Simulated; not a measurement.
Geometry optimisation, DFT PBE, scalar-relativistic, plane waves, PAW.

The input (input.yaml):

```yaml
crystal:
  lattice:
    - [7.67918, 0.0, 0.0]
    - [0.0, 7.67918, 0.0]
    - [0.0, 0.0, 19.2555]
  atoms:
    - { symbol: H, position: [0.409392, 0.0, 0.0519332] }
    - { symbol: H, position: [0.090608, 0.0, 0.0519332] }
    - { symbol: H, position: [0.909392, 0.0, 0.0519332] }
    - { symbol: H, position: [0.590608, 0.0, 0.0519332] }
    - { symbol: H, position: [0.409392, 0.5, 0.0519332] }
    - { symbol: H, position: [0.090608, 0.5, 0.0519332] }
    - { symbol: H, position: [0.909392, 0.5, 0.0519332] }
    - { symbol: H, position: [0.590608, 0.5, 0.0519332] }
    - { symbol: Si, position: [0.25, 0.0, 0.0968814] }
    - { symbol: Si, position: [0.75, 0.0, 0.0968814] }
    - { symbol: Si, position: [0.25, 0.5, 0.0968814] }
    - { symbol: Si, position: [0.75, 0.5, 0.0968814] }
    - { symbol: Si, position: [0.25, 0.25, 0.1673807] }
    - { symbol: Si, position: [0.75, 0.25, 0.1673807] }
    - { symbol: Si, position: [0.25, 0.75, 0.1673807] }
    - { symbol: Si, position: [0.75, 0.75, 0.1673807] }
    - { symbol: Si, position: [0.0, 0.25, 0.2378801] }
    - { symbol: Si, position: [0.5, 0.25, 0.2378801] }
    - { symbol: Si, position: [0.0, 0.75, 0.2378801] }
    - { symbol: Si, position: [0.5, 0.75, 0.2378801] }
    - { symbol: Si, position: [0.0, 0.0, 0.3083794] }
    - { symbol: Si, position: [0.5, 0.0, 0.3083794] }
    - { symbol: Si, position: [0.0, 0.5, 0.3083794] }
    - { symbol: Si, position: [0.5, 0.5, 0.3083794] }
    - { symbol: Si, position: [0.25, 0.0969069, 0.3768014] }
    - { symbol: Si, position: [0.75, 0.0969069, 0.3768014] }
    - { symbol: Si, position: [0.25, 0.4030931, 0.3581055] }
    - { symbol: Si, position: [0.75, 0.4030931, 0.3581055] }
    - { symbol: Br, position: [0.4258064, 0.1962984, 0.4697619], spin: 1.0 }
magnetization:
  spin_polarized: true
basis:
  ecutwfc: 420.0
kpoints:
  mp_grid: { grid: [2, 2, 1] }
hamiltonian:
  xc: pbe
  pseudopotentials: { kind: paw, paw: { folder: soft_1 } }
scf:
  occupations: { method: gaussian, width: 0.05 }
  lower_state_search: "off"
relax:
  f_tol: 0.03
  max_steps: 60
  adjacent_minimum: "off"
  constraints: [{ sites: [0, 1, 2, 3, 4, 5, 6, 7, 8, 9, 10, 11] }]
```

Run as:

```bash
$ dft run input.yaml --threads 4 --pin off --max-ram 10240MiB --backend cpu --events-out ev --progress --plain --runs-dir out
```

Question: Where does it end, and by what steps?

Answer: The run converged. The force dipped under the threshold on the way, but the program's further checks kept it going. Limits of this set-up: thin slab, slab without dipole correction, a typed lattice constant that wasn't relaxed here. After 14 steps the energy has fallen by 1.624 eV; Br29 moved furthest, 2.16 Å.

```
step  energy less start (eV)  largest force component (eV/Å)  accepted
   0                  0.0000                           1.367       yes
   1                 -0.6456                           0.642       yes
   2                 -0.8938                           0.597       yes
   3                 -1.0723                           0.511       yes
   4                 -1.2130                           0.393       yes
   5                 -1.3179                           0.326       yes
   6                 -1.4012                           0.278       yes
   7                 -1.4703                           0.228       yes
   8                 -1.5286                           0.175       yes
   9                 -1.5736                           0.135       yes
  10                 -1.6045                           0.133       yes
  11                 -1.6208                           0.086       yes
  12                 -1.6231                           0.051       yes
  13                 -1.6242                           0.010       yes
  14                 -1.6242                           0.010       yes
```

```xyz
29
Lattice="7.6792 0.0000 0.0000 0.0000 7.6792 0.0000 0.0000 0.0000 19.2555" Properties=species:S:1:pos:R:3
H 3.144 0.000 1.000
H 0.696 0.000 1.000
H 6.983 0.000 1.000
H 4.535 0.000 1.000
H 3.144 3.840 1.000
H 0.696 3.840 1.000
H 6.983 3.840 1.000
H 4.535 3.840 1.000
Si 1.920 0.000 1.865
Si 5.759 0.000 1.865
Si 1.920 3.840 1.865
Si 5.759 3.840 1.865
Si 1.919 1.927 3.167
Si 5.759 1.914 3.177
Si 1.919 5.765 3.283
Si 5.759 5.753 3.267
Si 0.009 1.882 4.505
Si 3.829 1.882 4.506
Si -0.012 5.789 4.686
Si 3.851 5.789 4.686
Si -0.100 0.085 6.001
Si 3.938 0.085 6.002
Si 0.039 3.785 5.965
Si 3.800 3.785 5.966
Si 1.919 0.611 7.106
Si 5.759 0.550 7.461
Si 1.919 3.010 7.071
Si 5.759 2.765 6.711
Br 1.915 -0.160 9.239
```

Whether the end is a true minimum wasn't checked by a vibrational analysis.

Time of the run: 2.3 min on 4 threads of Arm Neoverse V2 (shared host), peak memory 2.2 GiB.
